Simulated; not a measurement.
Reactions of AlCl2H3Si (`[SiH3][Al]([Cl])[Cl]`).

Computed with an electronic-structure code on PBE0-D4/def2-TZVP structures; ΔE is electronic, products minus reactants. CCSD(T)/CBS is the MP2 limit (def2-TZVPP, def2-QZVPP) plus CCSD(T) − MP2 in def2-TZVPP, frozen cores. This one scheme is used for every species. Elements past krypton have def2 core potentials. For Ga, Mg, Sn outer-core shells are correlated without core-valence functions, which leaves a few kJ/mol of doubt a bond. Scalar relativity is left out up to krypton. One conformer a species, not always the lowest.

Order these by ΔE at CCSD(T)/CBS, lowest first. (An estimate is asked.)
A. `[SiH3][Al]([Cl])[Cl]` + `[SnH4]` → `[SiH3][Al]([Cl])[SnH3]` + HCl
B. `[SiH3][Al]([Cl])[Cl]` + `[OH][Ga]([OH])[F]` → `[OH][Ga]([F])[O][SiH3]` + `[Cl][AlH][Cl]`
C. `[SiH3][Al]([Cl])[Cl]` + `[OH][Mg][F]` → `[F][Mg][O][SiH3]` + `[Cl][AlH][Cl]`
D. `[SiH3][Al]([Cl])[Cl]` + `C=N[SiH2]Cl` → `C=N[SiH]([SiH3])Cl` + `[Cl][AlH][Cl]`
E. `[SiH3][Al]([Cl])[Cl]` + `[NH2][SnH2][OH]` → `[OH][SnH2][NH][SiH3]` + `[Cl][AlH][Cl]`
F. `[SiH3][Al]([Cl])[Cl]` + H₂O → `O[SiH3]` + `[Cl][AlH][Cl]`
G. `[SiH3][Al]([Cl])[Cl]` + H₂S → `[SH][Al]([Cl])[Cl]` + SiH₄
H. `[SiH3][Al]([Cl])[Cl]` + CH₃OH → `C[O][Al]([Cl])[Cl]` + SiH₄

H (-28.9 kcal/mol), C (-26.3 kcal/mol), G (-24.2 kcal/mol), B (-20.7 kcal/mol), F (-16.7 kcal/mol), E (-12.9 kcal/mol), D (+2.9 kcal/mol), A (+27.7 kcal/mol).

Largest T1 diagnostic: 0.014, for `[OH][Ga]([OH])[F]`.

Wall times of runs on species here (2 to 11 atoms): PBE0-D4/def2-TZVPP single point (20 runs), 0.2 to 7 s each; PBE0-D4/def2-TZVP relaxation (20 runs), 0.6 s to 2.6 min each; MP2/def2-QZVPP single point (12 runs), 4.3 to 32 s each; CCSD(T)/def2-TZVPP single point (20 runs), 0.25 s to 3.7 min each. They ran on 2 to 4 threads of various AMD EPYC, Arm Neoverse and Intel Xeon processors (where recorded). Some hosts were shared with other jobs. The program was a development build.
